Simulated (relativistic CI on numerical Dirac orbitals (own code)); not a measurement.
**Bh²⁴⁺: sensitivity of the levels to the model**

Base calculation: Dirac-Coulomb-Breit CI, KLI orbitals optimised for each configuration, a model potential for QED, unscaled Slater integrals.

Configuration list (outside the closed core [Xe] 4f14 5d10): 5f³6s², 5f⁵, 5f⁴6s, 5f³6s6p, 5f²6s²6p, 5f⁴6p, 5f²6s²5g, 5f²6s6p², 5f²6s²6d, 5f6s²6p6d, 5f²6s²7s, 5f²6s²6f, 5f6s²6p², 5f6s6p³, 6s²6p³, 6s²5g6p², 6s²6p²6d, 6s²6p²7s. Double excitations out of closed p, d and f shells are left out; levels of such configurations are missing from the list, as are those of other unlisted configurations, and high levels can miss mixing partners.

The lowest level and the first level of each name with at least 55 % of one term (blank where a level has no safe partner in the second run):

```
         Level  Base (cm⁻¹)  Shift (cm⁻¹)
 5f³6s² ⁴I°9/2          0.0           0.0
5f³6s² ⁴I°11/2      38718.2        -125.1
   5f⁴6s ⁶I7/2      45914.1         +50.3
 5f³6s² ⁴F°5/2      62413.3        +135.8
 5f³6s² ⁴G°7/2      74366.9         -62.9
  5f⁴6s ⁶I11/2      82486.8        -171.8
 5f³6s² ⁴D°1/2      84127.8         +92.4
   5f⁴6s ⁶F1/2      93075.8        +536.6
  5f⁴6s ⁶I13/2      96938.4        -103.3
 5f³6s² ²D°5/2     118648.2        +350.3
 5f³6s² ⁴D°7/2     123317.1        +243.4
 5f³6s² ²P°1/2     125213.3        +755.7
5f³6s² ²I°13/2     129688.0        +298.6
5f³6s² ²L°17/2     134135.1        -291.6
```

At this charge transitions that keep the count of f electrons are usually good to a few per cent. Terms inside the open d or f shell come out 10 to 20 % too wide with unscaled integrals. Levels that differ in their count of f electrons can be misplaced by several ten thousand cm⁻¹, since the correlation energy of f electrons is missing or only estimated; rates across such gaps can be off by orders of magnitude.

**Question.** One thing was changed in a second run, which moved the levels as shown. Which?
A. QED terms removed
B. only the first 3 configurations
C. Breit term removed

**Answer.** B. Only the first 3 configurations. With fewer configurations the levels that remain lose their mixing partners.

LS names give the leading component of a level, which can be under half, so a name can repeat, a term be missing and a line seem to break the LS rules.

Of two timed runs behind this, the shorter needed 0.65 s of wall time and the longer 4 s, on one thread of Arm Neoverse N1. The hosts were shared with other jobs, which can slow a run.
